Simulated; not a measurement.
Es4+, configuration [Hg] 5f9 6p5 6f1 (not the ground configuration). Calculated with a radial shooting solver on a logarithmic mesh with Libxc functionals: scalar-relativistic Kohn-Sham, MS2 meta-GGA, spin-unpolarised, spherical densities, finite nucleus; meta-GGA in the generalised Kohn-Sham scheme; Fermi nuclear charge, rms radius 5.85 fm (estimated from 0.836 A^(1/3) + 0.57 fm).

Unscreened Slater integrals over Kohn-Sham orbitals (hartree).

| integral | value |
|---|---|
| F0(6f,6f) | 0.24581 |
| F2(6f,6f) | 0.13439 |
| F4(6f,6f) | 0.090715 |
| F6(6f,6f) | 0.067569 |
| F0(6f,5f) | 0.31553 |
| F2(6f,5f) | 0.055540 |
| F4(6f,5f) | 0.022710 |
| F6(6f,5f) | 0.013833 |
| G0(6f,5f) | 0.014457 |
| G2(6f,5f) | 0.016623 |
| G4(6f,5f) | 0.013125 |
| G6(6f,5f) | 0.010356 |
| F0(6f,6p) | 0.30546 |
| F2(6f,6p) | 0.082472 |
| G2(6f,6p) | 0.022098 |
| G4(6f,6p) | 0.016841 |
| F0(6f,6s) | 0.31051 |
| G3(6f,6s) | 0.0080474 |
| F0(5f,5f) | 0.87487 |
| F2(5f,5f) | 0.44015 |
| F4(5f,5f) | 0.28930 |
| F6(5f,5f) | 0.21310 |
| F0(5f,6p) | 0.68072 |
| F2(5f,6p) | 0.29837 |
| G2(5f,6p) | 0.18203 |
| G4(5f,6p) | 0.13775 |
| F0(5f,6s) | 0.77854 |
| G3(5f,6s) | 0.23595 |
| F0(6p,6p) | 0.59798 |
| F2(6p,6p) | 0.33019 |
| F0(6p,6s) | 0.64919 |
| G1(6p,6s) | 0.40424 |
| F0(6s,6s) | 0.72467 |

Derived for the open shells (J is the average intra-shell exchange parameter used in DFT+U). 5f: F4/F2 = 0.657, F6/F2 = 0.484, J = (286 F2 + 195 F4 + 250 F6)/6435 = 0.03661 hartree. 6p: J = F2/5 = 0.06604 hartree. 6f: F4/F2 = 0.675, F6/F2 = 0.503, J = (286 F2 + 195 F4 + 250 F6)/6435 = 0.01135 hartree.

The run behind this took 0.19 s of wall time on one thread (processor not recorded).
